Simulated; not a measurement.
```yaml
crystal:
  periodic: [false, false, false]
  atoms:
    - {symbol: C, position_ang: [-0.664536, -1.594828, 0.331179]}
    - {symbol: C, position_ang: [0.313444, -0.655257, 0.116624]}
    - {symbol: C, position_ang: [-0.313455, 0.655163, -0.116940]}
    - {symbol: C, position_ang: [0.664546, 1.594930, -0.330532]}
    - {symbol: C, position_ang: [1.973687, 0.923248, -0.243050]}
    - {symbol: C, position_ang: [3.270213, 1.426945, -0.382772]}
    - {symbol: C, position_ang: [4.364023, 0.543743, -0.247550]}
    - {symbol: C, position_ang: [4.157477, -0.816932, 0.022371]}
    - {symbol: C, position_ang: [2.850914, -1.336547, 0.165547]}
    - {symbol: C, position_ang: [1.763419, -0.472878, 0.034007]}
    - {symbol: C, position_ang: [-1.763426, 0.472822, -0.034239]}
    - {symbol: C, position_ang: [-2.850935, 1.336343, -0.166613]}
    - {symbol: C, position_ang: [-4.157496, 0.816780, -0.023238]}
    - {symbol: C, position_ang: [-4.364017, -0.543675, 0.247802]}
    - {symbol: C, position_ang: [-3.270188, -1.426753, 0.383733]}
    - {symbol: C, position_ang: [-1.973671, -0.923141, 0.243650]}
    - {symbol: H, position_ang: [-0.531326, -2.666696, 0.534963]}
    - {symbol: H, position_ang: [0.531335, 2.666934, -0.533602]}
    - {symbol: H, position_ang: [3.438788, 2.494094, -0.594692]}
    - {symbol: H, position_ang: [5.389448, 0.928448, -0.355416]}
    - {symbol: H, position_ang: [5.022537, -1.489568, 0.124138]}
    - {symbol: H, position_ang: [2.698502, -2.405782, 0.377313]}
    - {symbol: H, position_ang: [-2.698527, 2.405393, -0.379317]}
    - {symbol: H, position_ang: [-5.022572, 1.489280, -0.125773]}
    - {symbol: H, position_ang: [-5.389443, -0.928306, 0.355924]}
    - {symbol: H, position_ang: [-3.438741, -2.493739, 0.596491]}
basis:
  gaussian: {orbitals: def2-TZVP}
magnetization: {spin_polarized: true, initial_magnetization: 2}
hamiltonian: {xc: pbe0, dispersion: d4}
scf: {omitted_lower_state_checks: [starts]}
output: {orbitals: {seedname: orbitals}}
```

```sh
$ dft run in.yaml --threads 4 --pin off --events-out ev --progress --plain --max-ram 6963MiB
```

Q: Does this run fit into the memory that it is given?

A: No. It has 556 basis functions, and the program plans for 9 GiB where 7 GiB are given.

Cost: the PBE0-D4/def2-TZVP single point behind this (26 atoms in its input) lasted 18 s of wall time on 4 threads of Arm Neoverse V1. The host was shared with other jobs. The program was a development build.
